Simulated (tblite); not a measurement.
Methyl phenylpropiolate, C10H8O2.
Bonds: C1–O2, O2–C3, C3–O4 (double), C3–C5, C5–C6 (triple), C6–C7, C7–C8 (aromatic), C8–C9 (aromatic), C9–C10 (aromatic), C10–C11 (aromatic), C11–C12 (aromatic), C7–C12 (aromatic). Hydrogens: H13, H14, H15 on C1; H16 on C8; H17 on C9; H18 on C10; H19 on C11; H20 on C12.

Computed with GFN2-xTB (tblite), gas phase: L-BFGS steps from a force-field or distance-geometry start until the largest atomic force falls under 0.01 eV/Å.

Step 0: E = -912.8704 eV
```
atom  x, y, z in Å  |  force x, y, z in eV/Å
C1      4.8067    0.8974   -0.2348   -0.421   0.729   0.140
O2      3.3694    0.8774   -0.3286    0.577  -1.011   0.587
C3      2.8281   -0.2550    0.2056   -0.789   0.283  -0.244
O4      3.4152   -1.1810    0.7013    0.472   0.316  -0.103
C5      1.3825   -0.2469    0.1071    0.423   0.369  -0.167
C6      0.1800   -0.2424    0.0124   -0.510   0.051  -0.039
C7     -1.2408   -0.2369   -0.0883    0.379  -0.209   0.166
C8     -1.9714   -1.3177    0.4073   -0.758  -0.350   0.076
C9     -3.3656   -1.3239    0.3069    0.267   0.483  -0.149
C10    -4.0321   -0.2392   -0.2741    0.496  -0.062  -0.027
C11    -3.2973    0.8418   -0.7677    0.259  -0.300   0.245
C12    -1.9051    0.8402   -0.6677   -0.437   0.482  -0.282
H13     5.1163    0.8717    0.8215   -0.080  -0.180  -0.322
H14     5.1506    1.8370   -0.6790   -0.248  -0.094   0.066
H15     5.2296    0.0779   -0.7963    0.113  -0.377   0.015
H16    -1.4762   -2.1696    0.8724   -0.012   0.321  -0.173
H17    -3.9411   -2.1603    0.6889    0.160   0.121  -0.057
H18    -5.1137   -0.2429   -0.3540    0.184  -0.001   0.031
H19    -3.8075    1.6903   -1.2153    0.125  -0.200   0.087
H20    -1.3328    1.6925   -1.0460   -0.198  -0.371   0.149
```

Step 1: E = -912.9181 eV
```
atom  x, y, z in Å  |  force x, y, z in eV/Å
C1      4.8007    0.9078   -0.2328   -0.058  -0.120  -0.019
O2      3.3776    0.8630   -0.3202    0.149  -0.315   0.233
C3      2.8168   -0.2510    0.2021    0.159  -0.380   0.164
O4      3.4220   -1.1765    0.6999    0.041   0.538  -0.244
C5      1.3885   -0.2416    0.1048   -1.218   0.329  -0.274
C6      0.1727   -0.2416    0.0118    1.014   0.025   0.086
C7     -1.2354   -0.2399   -0.0860   -0.407   0.003   0.001
C8     -1.9822   -1.3227    0.4084    0.092   0.089  -0.069
C9     -3.3618   -1.3170    0.3047   -0.200  -0.026   0.048
C10    -4.0250   -0.2400   -0.2745    0.042   0.016  -0.069
C11    -3.2936    0.8376   -0.7642   -0.005   0.069   0.021
C12    -1.9113    0.8471   -0.6718    0.127  -0.244   0.126
H13     5.1151    0.8692    0.8169   -0.018  -0.132  -0.167
H14     5.1470    1.8356   -0.6781   -0.234   0.133  -0.030
H15     5.2312    0.0725   -0.7961   -0.011  -0.018   0.216
H16    -1.4764   -2.1650    0.8699   -0.023   0.180  -0.104
H17    -3.9388   -2.1585    0.6881    0.196   0.231  -0.107
H18    -5.1110   -0.2429   -0.3535    0.311  -0.001   0.036
H19    -3.8057    1.6874   -1.2141    0.129  -0.254   0.116
H20    -1.3356    1.6872   -1.0438   -0.086  -0.124   0.038
```

Task: Estimate the geometry and energy of step 2. (The exact step hangs on the optimiser's Hessian estimate; all steps are aligned on step 1, rigid shifts and turns removed.)

Result: E = -912.9283 eV, largest force 1.717 eV/Å
```
atom  x, y, z in Å  |  force x, y, z in eV/Å
C1      4.7968    0.9116   -0.2320    0.175  -0.458  -0.092
O2      3.3839    0.8513   -0.3128   -0.242   0.107  -0.010
C3      2.8131   -0.2540    0.2024   -0.040  -0.095   0.033
O4      3.4260   -1.1669    0.6959    0.111   0.005   0.018
C5      1.3754   -0.2345    0.0999    1.407   0.270  -0.055
C6      0.1825   -0.2409    0.0127   -1.714   0.000  -0.109
C7     -1.2380   -0.2414   -0.0847   -0.157   0.064  -0.023
C8     -1.9866   -1.3241    0.4080    0.344   0.273  -0.127
C9     -3.3625   -1.3137    0.3043   -0.198  -0.147   0.082
C10    -4.0207   -0.2403   -0.2756   -0.121   0.053  -0.067
C11    -3.2918    0.8363   -0.7621   -0.045   0.117  -0.032
C12    -1.9129    0.8475   -0.6722    0.276  -0.449   0.248
H13     5.1143    0.8661    0.8123    0.044  -0.096  -0.027
H14     5.1421    1.8367   -0.6780   -0.241   0.187  -0.059
H15     5.2319    0.0695   -0.7931   -0.035   0.113   0.252
H16    -1.4768   -2.1602    0.8672    0.003   0.062  -0.043
H17    -3.9350   -2.1546    0.6862    0.109   0.152  -0.071
H18    -5.1055   -0.2429   -0.3528    0.255   0.005   0.023
H19    -3.8031    1.6825   -1.2119    0.074  -0.166   0.074
H20    -1.3382    1.6828   -1.0422   -0.004   0.002  -0.017
```

The energy changes by -0.0102 eV. The first-order estimate −F·Δx gives -0.0537 eV and the mean of the old and new forces, exact on a quadratic surface, -0.0095 eV. The step makes an angle of 37° with the force vector and moves no atom by more than 0.016 Å.

What follows is the cost of the whole relaxation. On an Arm Neoverse V1 with one thread (shared host), this took 0.16 s of wall time.
